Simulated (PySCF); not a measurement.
Curvature of the energy in the electron number along the 6p block, charge -1

Calculated with PySCF 2.14, in aug-cc-pVDZ-PP with ECP60MDF, ECP: one orbital is emptied in steps, and each cell gives the departure of E from the straight line at half an electron, in eV (from a cubic fit). The exact functional gives zero.

| species | orbital | LDA | PBE | r2SCAN | PBE0 | BHandHLYP | LC-wPBE |
| --- | --- | --- | --- | --- | --- | --- | --- |
| Pb⁻ | 6p alpha | -0.64 | -0.61 | -0.57 | -0.43 | -0.26 | 0.08 |
| Bi⁻ | 6p beta | -0.64 | -0.61 | -0.53 | -0.42 | -0.28 | 0.09 |
| Po⁻ | 6p beta | -0.74 | -0.71 | -0.64 | -0.49 | -0.30 | 0.08 |
| At⁻ | 6p beta | -0.83 | -0.80 | -0.73 | -0.55 | -0.33 | 0.06 |

How does the mean departure depend on the functional?

LDA -0.71 eV; PBE -0.68 eV; r2SCAN -0.62 eV; PBE0 -0.47 eV; BHandHLYP -0.29 eV; LC-wPBE 0.08 eV. Semilocal functionals are convex (delocalisation error), and exact exchange removes curvature roughly in proportion to its share, so among the functionals the range-separated hybrids usually come closest to zero.

At the full anion the orbital energy is positive in some cells, where the basis helps to hold the electron.

No spin-orbit coupling is included.

Cost: 18 of the runs behind this (PySCF) took 1.3 to 7.8 s of wall time each (median 3.5 s), on one thread of Arm Neoverse V2. The hosts were shared with other jobs.
